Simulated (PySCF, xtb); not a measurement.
B(Cl)2(Me)(OH2) (CH5BCl2O), SMILES CB(Cl)Cl.O (of its parts, which are bonded in the computed structure), neutral, multiplicity 1.

GFN2-xTB (xtb 6.7.1) at its own geometry gives an orbital gap of 8.17 eV and a dipole moment of 4.12 D.

Coordinates come from a B3LYP-D3(BJ)/def2-SVP optimisation. The structure was generated by enumeration; whether it is a known compound was not checked.

Q: What does PySCF with PBE/def2-TZVP give? (Estimate from the structure and the level; the computed values follow.)

A: gap 5.86 eV (levels -6.93 and -1.07 eV), dipole 3.63 D.
